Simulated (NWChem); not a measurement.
Species: CH$_{8}$AsB; SMILES of its parts BC.[AsH3]

```xyz
11

B      0.7044    -1.1617    -0.0006
H      1.3845    -1.0865    -1.0176
H      1.3841    -1.0851     1.0166
C     -0.4850    -2.2442     0.0000
H     -0.0241    -3.2469     0.0011
H     -1.1332    -2.2031    -0.8912
H     -1.1338    -2.2015     0.8908
As    -0.0981     0.7699    -0.0021
H     -0.9780     1.2273     1.1409
H     -0.9800     1.2248    -1.1444
H      0.8844     1.9156    -0.0042
```
Atoms are numbered in this order, from 1.

Level: PBE0/def2-SVP (NWChem), optimised geometry, unscaled harmonic frequencies. 

### Question
List the harmonic frequencies with IR intensities, and the thermochemistry.

### Answer
```json
[
 {"frequency (cm⁻¹)": "145", "IR intensity (km/mol)": "0.7"},
 {"frequency (cm⁻¹)": "158", "IR intensity (km/mol)": "1.7"},
 {"frequency (cm⁻¹)": "191", "IR intensity (km/mol)": "1.0"},
 {"frequency (cm⁻¹)": "319", "IR intensity (km/mol)": "1.1"},
 {"frequency (cm⁻¹)": "362", "IR intensity (km/mol)": "0.1"},
 {"frequency (cm⁻¹)": "453", "IR intensity (km/mol)": "7.3"},
 {"frequency (cm⁻¹)": "624", "IR intensity (km/mol)": "1.9"},
 {"frequency (cm⁻¹)": "791", "IR intensity (km/mol)": "2.6"},
 {"frequency (cm⁻¹)": "835", "IR intensity (km/mol)": "2.7"},
 {"frequency (cm⁻¹)": "906", "IR intensity (km/mol)": "214.7"},
 {"frequency (cm⁻¹)": "935", "IR intensity (km/mol)": "1.0"},
 {"frequency (cm⁻¹)": "1018", "IR intensity (km/mol)": "16.7"},
 {"frequency (cm⁻¹)": "1018", "IR intensity (km/mol)": "4.9"},
 {"frequency (cm⁻¹)": "1040", "IR intensity (km/mol)": "6.3"},
 {"frequency (cm⁻¹)": "1065", "IR intensity (km/mol)": "111.4"},
 {"frequency (cm⁻¹)": "1146", "IR intensity (km/mol)": "10.0"},
 {"frequency (cm⁻¹)": "1313", "IR intensity (km/mol)": "10.7"},
 {"frequency (cm⁻¹)": "1450", "IR intensity (km/mol)": "5.9"},
 {"frequency (cm⁻¹)": "1452", "IR intensity (km/mol)": "0.3"},
 {"frequency (cm⁻¹)": "2277", "IR intensity (km/mol)": "82.3"},
 {"frequency (cm⁻¹)": "2290", "IR intensity (km/mol)": "39.0"},
 {"frequency (cm⁻¹)": "2310", "IR intensity (km/mol)": "44.1"},
 {"frequency (cm⁻¹)": "2457", "IR intensity (km/mol)": "102.2"},
 {"frequency (cm⁻¹)": "2508", "IR intensity (km/mol)": "132.5"},
 {"frequency (cm⁻¹)": "3038", "IR intensity (km/mol)": "21.6"},
 {"frequency (cm⁻¹)": "3125", "IR intensity (km/mol)": "13.5"},
 {"frequency (cm⁻¹)": "3126", "IR intensity (km/mol)": "26.9"}
]
```

| Quantity | Result |
|---|---|
| zero-point energy | 51.9 kcal/mol |
| thermal correction to the enthalpy at 298.15 K (with zero-point energy) | 56.5 kcal/mol |
| heat capacity Cv | 21.3 cal/(mol K) |
| entropy at 298.15 K and 1 atm (symmetry number 1) | 76.9 cal/(mol K) |
| dipole moment | 3.65 D |

Rigid rotor and harmonic oscillator.
